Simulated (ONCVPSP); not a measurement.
Am (Z = 95): one change to an ONCV potential, before and after

- Element: Am
- Generator: ONCVPSP 4.0.1
- Type: optimised norm-conserving Vanderbilt (ONCV)
- Functional: PBE
- Relativity: fully relativistic
- Frozen core: [Xe] 4f14 5d10
- Valence charge: 17
- Reference configuration: 5f7 6s2 6p6 7s2
- Partial waves: 6s+7s: rc 2.55 bohr, ncon 3, nbas 7, qcut 3.8 1/bohr, 2 projectors; 6p: rc 2.75 bohr, ncon 4, nbas 7, qcut 5.7 1/bohr, 2 projectors, debl 2.2 Ha; d scattering state at 0.42 Ha: rc 2.70 bohr, ncon 4, nbas 7, qcut 3.9 1/bohr, 2 projectors, debl 1.7 Ha; 5f: rc 1.65 bohr, ncon 5, nbas 9, qcut 9.5 1/bohr, 1 projector
- Local potential: polynomial inside 1.30 bohr (lpopt 3, dvloc0 2 Ha)
- Core correction: Teter function, fcfact 5, rcfact 1.55

Open shells are filled in proportion to 2j + 1.

In the d channel the program set the typed energies aside and used 0.050, 1.750 Ha (j = l + 1/2; the other j can differ).

All-electron outer shells of the reference configuration (PBE, scalar-relativistic, ld1.x):

```tsv
shell	level (eV)	outermost node (bohr)	outermost maximum (bohr)
6s	-50.82	0.73	1.26
6p	-22.86	0.83	1.52
7s	-3.88	1.66	3.43
5f	-2.53	0.41	0.96
```

Change: f: qcut 7.9.

Cutoffs: the cutoffs (Ha) at which the residual kinetic energy of the hardest occupied pseudo-wave falls to 1 and 0.1 mHa per electron; they do not see the model core or the augmentation charge, which bear on the density cutoff. Errors are all-electron minus pseudo energies relative to the spin-unpolarised reference configuration.

Task: What does the change do?

Result: The potential gets harder (42 Ha and 63 Ha → 105 Ha and 124 Ha); of the 3 tests that both files solve, the error grows in 1 and shrinks in 0 by more than 15 % and 0.3 meV (median size 1.9 → 1.9 meV); neither file shows a bound ghost.

| quantity | base | changed |
| --- | --- | --- |
| cutoff, loose | 42 Ha | 105 Ha |
| cutoff, tight | 63 Ha | 124 Ha |
| loose cutoff by channel | s 3.6 Ha, p 7.3 Ha, f 42 Ha | s 3.6 Ha, p 7.3 Ha, f 105 Ha |
| bound ghosts | none | none |
| GHOST(+) flags under 300 eV | s at 14.4 eV, p3/2 at 111.0 eV | s at 14.4 eV, p3/2 at 111.0 eV |
| tests with a reliable result | 3 of 4 | 3 of 4 |
| error for 5f7 6s2 6p6 7s1, meV [ΔE 6.41 eV] | +1.9 | +1.9 |
| error for 5f7 6s2 6p6 7s0, meV [ΔE 18.30 eV] | -1.1 | -1.1 |
| error for 5f6 6s2 6p6 6d1 7s2, meV [ΔE 2.44 eV] | +13 | +23 |
| s: phases at 2.59 bohr within 0.05 rad from the reference energy up to (Ha; the scan ends near 5) | 0.4 | 0.4 |
| p3/2: phases at 2.78 bohr within 0.05 rad from the reference energy up to (Ha; the scan ends near 5) | 3.5 | 3.5 |
| p1/2: phases at 2.78 bohr within 0.05 rad from the reference energy up to (Ha; the scan ends near 5) | 3.4 | 3.4 |
| d5/2: phases at 2.73 bohr within 0.05 rad from the reference energy up to (Ha; the scan ends near 5) | 4.5 | 4.5 |
| d3/2: phases at 2.73 bohr within 0.05 rad from the reference energy up to (Ha; the scan ends near 5) | 4.7 | 4.7 |
| f7/2: phases at 1.67 bohr within 0.05 rad from the reference energy up to (Ha; the scan ends near 5) | 2.2 | 2.0 |
| f5/2: phases at 1.67 bohr within 0.05 rad from the reference energy up to (Ha; the scan ends near 5) | 2.1 | 1.9 |
| rms error of d²Exc/dni dnj with the model core, mHa | 1.68 | 1.68 |

The phases are scanned on a grid, which can step over a narrow ghost, so a range of agreement may be shorter than given.

Two timed runs behind this took 12 s of wall time each, on one thread (processor not recorded).
